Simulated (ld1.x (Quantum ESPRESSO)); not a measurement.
# Logarithmic derivatives: cobalt, TM

- Element: Co
- Generator: ld1.x (Quantum ESPRESSO) 7.5
- Type: norm-conserving Troullier–Martins (Kleinman–Bylander form)
- Functional: PBE
- Relativity: fully relativistic
- Frozen core: [Ne]
- Valence charge: 17
- Reference configuration: 3s2 3p6 3d7 4s0 4p0 (charge +2)
- Partial waves: 3s (bound): rc 1.20 bohr; 3p (bound): rc 0.85 bohr; 3d (bound): rc 1.15 bohr
- Local potential: the d channel
- Core correction: Bessel-smoothed model core, default radius (core density twice the valence density)

Open shells are filled in proportion to 2j + 1 (rel_dist='average').

The phase is arctan(r·u′/u) with u = r·R(r), unwrapped; energies in Ry, scanned from -11 to 5 Ry. A pole is an energy at which the radial function vanishes at the test radius. The pseudo phase is shifted by a multiple of π to meet the all-electron one at the reference energy, and phase errors are pseudo minus all-electron; the curves can meet again beyond the range given. Levels narrower than the energy grid can be missing from the lists of poles.

```json
{"channel": "s", "radius (bohr)": "1.30", "reference energy (Ry)": "-8.93", "poles, all-electron": "-7.54", "poles, pseudo": "-7.55, 2.23", "unbroken range about the reference energy with phases within 0.05 rad": "below -2.2", "phase error 1 Ry above the reference energy (rad)": "-0.001"}
{"channel": "p1/2", "radius (bohr)": "1.30", "reference energy (Ry)": "-6.32", "poles, all-electron": "-4.69", "poles, pseudo": "-4.67", "unbroken range about the reference energy with phases within 0.05 rad": "below 3.7", "phase error 1 Ry above the reference energy (rad)": "+0.001"}
{"channel": "p3/2", "radius (bohr)": "1.30", "reference energy (Ry)": "-6.18", "poles, all-electron": "-4.49", "poles, pseudo": "-4.47", "unbroken range about the reference energy with phases within 0.05 rad": "below 4.0", "phase error 1 Ry above the reference energy (rad)": "+0.001"}
{"channel": "d3/2", "radius (bohr)": "1.30", "reference energy (Ry)": "-2.00", "poles, all-electron": "0.05", "poles, pseudo": "0.14", "unbroken range about the reference energy with phases within 0.05 rad": "below 4.2", "phase error 1 Ry above the reference energy (rad)": "+0.008"}
{"channel": "d5/2", "radius (bohr)": "1.30", "reference energy (Ry)": "-1.98", "poles, all-electron": "0.09", "poles, pseudo": "0.14", "unbroken range about the reference energy with phases within 0.05 rad": "below 4.3", "phase error 1 Ry above the reference energy (rad)": "+0.001"}
```

A Bessel basis up to 400 Ry misses an occupied level by 0.02 Ry, so cutoffs and ghosts were not judged.

Phases in the p1/2 channel:

```tsv
E (Ry)	all-electron	pseudo
-11.00	1.218	1.220
-10.76	1.206	1.208
-10.52	1.192	1.194
-10.28	1.176	1.179
-10.04	1.158	1.161
-9.80	1.137	1.141
-9.56	1.113	1.116
-9.32	1.084	1.087
-9.08	1.048	1.052
-8.84	1.004	1.009
-8.60	0.948	0.953
-8.36	0.875	0.880
-8.12	0.774	0.780
-7.88	0.633	0.639
-7.64	0.428	0.435
-7.40	0.137	0.144
-7.16	-0.230	-0.225
-6.92	-0.594	-0.591
-6.68	-0.880	-0.880
-6.44	-1.082	-1.082
-6.20	-1.222	-1.222
-5.96	-1.321	-1.321
-5.72	-1.395	-1.394
-5.48	-1.451	-1.450
-5.24	-1.496	-1.495
-5.00	-1.532	-1.531
-4.76	-1.563	-1.561
-4.52	-1.589	-1.587
-4.28	-1.611	-1.609
-4.04	-1.631	-1.628
-3.80	-1.649	-1.646
-3.56	-1.665	-1.662
-3.32	-1.680	-1.676
-3.08	-1.694	-1.690
-2.84	-1.707	-1.702
-2.60	-1.719	-1.714
-2.36	-1.731	-1.726
-2.12	-1.743	-1.737
-1.88	-1.754	-1.748
-1.64	-1.765	-1.758
-1.40	-1.776	-1.769
-1.16	-1.787	-1.779
-0.92	-1.798	-1.789
-0.68	-1.809	-1.800
-0.44	-1.820	-1.810
-0.20	-1.832	-1.821
0.04	-1.843	-1.832
0.28	-1.856	-1.843
0.52	-1.868	-1.855
0.76	-1.881	-1.867
1.00	-1.895	-1.879
1.24	-1.910	-1.893
1.48	-1.925	-1.907
1.72	-1.942	-1.921
1.96	-1.960	-1.937
2.20	-1.978	-1.954
2.44	-1.999	-1.971
2.68	-2.021	-1.990
2.92	-2.045	-2.011
3.16	-2.071	-2.034
3.40	-2.101	-2.058
3.64	-2.133	-2.086
3.88	-2.169	-2.115
4.12	-2.209	-2.148
4.36	-2.254	-2.186
4.60	-2.305	-2.227
4.84	-2.363	-2.273
```

Run time: the calculation behind this needed 4 s of wall time on one thread (processor not recorded).
